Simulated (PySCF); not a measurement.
# Ga2AsH7N(+)

The system: Ga2AsH7N(+), a small molecule (built as: end group NH3+); charge +1, singlet. The structure, one conformer, was relaxed in the gas phase by PBE0-D3(BJ)/def2-SVP. No frequency run checks that it is a minimum.

SMILES: [NH3+][As]([GaH2])[GaH2]

Coordinates in Å:
```
Ga1    -1.921    0.965   -0.053
As2    -0.512   -0.953   -0.586
Ga3     0.417   -1.343    1.636
N4      1.073    0.165   -1.251
H5     -3.282    0.679    0.628
H6     -1.243    2.278   -0.572
H7      1.890   -0.813    1.693
H8     -0.474   -2.095    2.655
H9      1.872    0.121   -0.608
H10     1.388   -0.187   -2.161
H11     0.824    1.154   -1.371
```

Shieldings: GIAO PBE0/pcSseg-1. Shifts are against computed references at the same level: H TMS (σ 31.27 ppm). Core levels by delta-SCF with SCAN, pcX-2 on the ionised atom and pcseg-1 elsewhere, spin-free X2C; from the vacuum level, for chosen atoms.

Give the shieldings and core levels atom by atom.


| atoms | bonded to | σ (ppm) | δ (ppm) | core level (eV) |
| --- | --- | --- | --- | --- |
| Ga1 Ga3 | 1 As + 2 H | 1106.8 | - | - |
| As2 | 2 Ga + 1 N | 648.1 | - | - |
| N4 | 1 As + 3 H | 228.9 | - | 1s 412.53 |
| H5 H8 | 1 Ga | 24.03 | 7.24 | - |
| H6 H7 | 1 Ga | 24.30 | 6.97 | - |
| H9 H10 H11 | 1 N | 27.34 | 3.93 | - |

Values are those of this one static structure, with the three H of a rotating XH3 group averaged; atoms that internal rotation interchanges would show their mean in an NMR spectrum.

By CAM-B3LYP/def2-SVPD (TDDFT singlets, Tamm-Dancoff triplets, ionisation by delta-SCF), where does absorption start, and what does vertical ionisation take?

The lowest singlet lies at 4.22 eV (f 0.003), the strongest of the first 6 at 4.28 eV (f 0.008), the lowest triplet at 3.48 eV; vertical ionisation takes 13.46 eV.

Shieldings and excitations lack spin-orbit coupling, which matters at and next to atoms heavier than Zn.

Run times: 3 timed runs behind this (inputs of 11 atoms) took 8.3 s to 2.4 min of wall time each, on one thread of Arm Neoverse V2. For example: PBE0/pcSseg-1 NMR shielding, 34 s; TDDFT CAM-B3LYP/def2-SVPD, 2.4 min. Each time covers all that its run computed. The hosts were shared, so the times are rough.
